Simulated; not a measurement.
The dubnium ion Db5+, configuration [Rn] 5f14.

All-electron calculation, non-relativistic Kohn-Sham, r2SCAN, spin-unpolarised, spherical densities, point nucleus; meta-GGA in the generalised Kohn-Sham scheme; relativity is left out, which matters for an element this heavy. Program: a radial shooting solver on a logarithmic mesh with Libxc functionals.

Energy parts (hartree):
total: -35126.6184
kinetic: 35120.5720
electron-nucleus: -83150.2969
Hartree: 13443.5300
exchange-correlation: -540.4234

Orbitals (lengths in bohr, moments of r in powers of bohr; <r^-3> diverges for s and p1/2; r(max) is where P^2 peaks; r(90%) holds 90 % of the orbital's charge):
orbital  occ.  eigenvalue (hartree)    r(max)      <r>  r(90%)  <r^-3>
1s          2             -4863.945  0.009559  0.01439  0.0256       -
2s          2             -869.4038   0.05151  0.05992  0.0917       -
2p          6             -844.6740   0.03982  0.05046  0.0813   42500
3s          2             -230.6317    0.1380   0.1476   0.215       -
3p          6             -218.2025    0.1290   0.1396   0.207    9915
3d         10             -194.9969    0.1001   0.1203   0.185    1827
4s          2             -63.94938    0.2957   0.3073   0.436       -
4p          6             -57.91564    0.2914   0.3049   0.437    2741
4d         10             -46.61260    0.2777   0.2972   0.436   472.0
4f         14             -30.79393    0.2302   0.2770   0.421   130.2
5s          2             -16.03480    0.5886   0.6142   0.862       -
5p          6             -13.48514    0.6004   0.6327   0.895   717.0
5d         10              -8.91074    0.6271   0.6801   0.982   107.9
6s          2              -3.85852     1.236    1.340    1.89       -
5f         14              -3.30389    0.6960   0.8390    1.29   19.81
6p          6              -3.08342     1.328    1.457    2.07   122.4

The highest occupied level is 6p at -83.904 eV. The electron density at the nucleus is 8.392e+05 e/bohr^3. Virial ratio -V/T = 2.00017.

The calculation behind this took 0.11 s of wall time on one thread (processor not recorded).
